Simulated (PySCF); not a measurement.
C3H9ClSi2, SMILES C/C=C(/[SiH3])[SiH2]Cl. Atoms are numbered in the order given.

```xyz
15

C      2.3554    -0.8816    -0.0003
C      0.9942    -1.4133    -0.2944
C     -0.1449    -0.7071    -0.4613
Si    -1.7550    -1.6065    -0.7935
Si    -0.1839     1.1568    -0.3771
Cl     0.3657     1.8379     1.5109
H      2.7299    -1.3074     0.9457
H      2.3868     0.2129     0.0905
H      3.0663    -1.1946    -0.7832
H      0.9488    -2.5111    -0.3711
H     -2.3507    -1.1715    -2.0959
H     -1.4977    -3.0792    -0.8392
H     -2.7584    -1.3091     0.2754
H      0.7481     1.7931    -1.3524
H     -1.5734     1.6314    -0.6325
```
Charge 0, spin multiplicity 1.

Geometry optimised at PBE0-D3(BJ)/def2-SVP. The structure was generated by enumeration; whether it is a known compound was not checked. One conformer was computed; it need not be the lowest.

Two levels are set side by side: PBE/pcSseg-1 (PySCF) and PBE0/pcSseg-1 (PySCF). GIAO shifts against HCl (³⁵Cl), TMS (²⁹Si), TMS (¹H), TMS (¹³C) at the same level; non-relativistic, no solvent, atoms listed together averaged. Without spin–orbit terms, shifts of atoms bonded to Cl or Br come out too high at both levels. Differences are taken from unrounded values.

```json
[
 {"quantity": "δ(¹³C) of C1 (ppm)", "PBE": "29.9"},
 {"quantity": "δ(¹³C) of C2 (ppm)", "PBE": "174.7"},
 {"quantity": "δ(¹³C) of C3 (ppm)", "PBE": "131.6"},
 {"quantity": "δ(²⁹Si) of Si4 (ppm)", "PBE": "-60.2"},
 {"quantity": "δ(²⁹Si) of Si5 (ppm)", "PBE": "-25.4"},
 {"quantity": "δ(³⁵Cl) of Cl6 (ppm)", "PBE": "-19.4"},
 {"quantity": "δ(¹H) of H10 (ppm)", "PBE": "7.66"}
]
```

Question: These are the PBE values. What does PBE0 give? (An estimate is asked for; the answer gives what the named calculation found.)

Answer: 
| quantity | PBE0 | PBE minus PBE0 |
|---|---|---|
| δ(¹³C) of C1 (ppm) | 28.8 | 1.1 |
| δ(¹³C) of C2 (ppm) | 177.8 | -3.1 |
| δ(¹³C) of C3 (ppm) | 131.7 | -0.1 |
| δ(²⁹Si) of Si4 (ppm) | -57.0 | -3.3 |
| δ(²⁹Si) of Si5 (ppm) | -24.1 | -1.3 |
| δ(³⁵Cl) of Cl6 (ppm) | -31.0 | 11.6 |
| δ(¹H) of H10 (ppm) | 7.66 | 0.00 |

Rough cost on one machine, each run with all the roots and properties that it gave: PBE0 against PBE within a factor of 2.
